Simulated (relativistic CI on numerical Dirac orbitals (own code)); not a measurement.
# Sensitivity of the levels of Lv⁹⁵⁺ to α and to the nuclear radius

Method of calculation: Dirac-Coulomb-Breit CI, KLI orbitals optimised for each configuration, derivatives by finite differences, unscaled Slater integrals, QED left out (own radial code, finite nucleus).

CI space (outside the closed core [Ne]): 3s2.3p6.3d3, 3s2.3p5.3d4, 3s.3p6.3d4, 3p6.3d5, 3s2.3p6.3d2.4s, 3s2.3p6.3d2.4p, 3s2.3p6.3d2.4d, 3s2.3p5.3d3.4s. Levels of other configurations are missing.

With x = (α/α₀)² − 1 an excitation energy changes as ω = ω₀ + qx; K = 2q/ω₀ is the relative enhancement. Terms are leading LS components, so labels can repeat. The field-shift factor is F = δν/δ⟨r²⟩ for the transition from the lowest level.

Lowest level 3s2.3p6.3d3 2D_3/2.

```csv
Level,ω₀ (cm⁻¹),q (cm⁻¹),F (GHz/fm²)
3s2.3p5.3d4 2P°_3/2,4348058,622300,1500
3s2.3p6.3d3 4F_5/2,4687422,5.071e+06,1830
3s2.3p6.3d3 4P_3/2,4774204,5.08e+06,1830
3s2.3p6.3d3 2H_9/2,4782045,5.007e+06,1830
3s2.3p6.3d3 2G_7/2,4814784,5.032e+06,1830
3s2.3p6.3d3 4P_1/2,4848970,5.07e+06,1830
3s2.3p6.3d3 2D_5/2,5228276,5.108e+06,1860
3s2.3p5.3d4 4D°_5/2,8937895,5.671e+06,3310
3s2.3p5.3d4 4P°_1/2,9045370,5.669e+06,3300
3s2.3p5.3d4 4F°_9/2,9052306,5.612e+06,3310
3s2.3p5.3d4 2D°_3/2,9053016,5.669e+06,3310
3s2.3p5.3d4 2F°_7/2,9069558,5.627e+06,3310
3s2.3p5.3d4 2H°_11/2,9070283,5.567e+06,3300
```

At this charge energies of transitions that change n are usually good to better than 1 %, and those within a shell (Δn = 0) to a few per cent.

Problem. Which transition from the lowest level has the largest |K|?

Solution. 3s2.3p6.3d3 4F_5/2 at 4687422 cm⁻¹, K = 2.16.
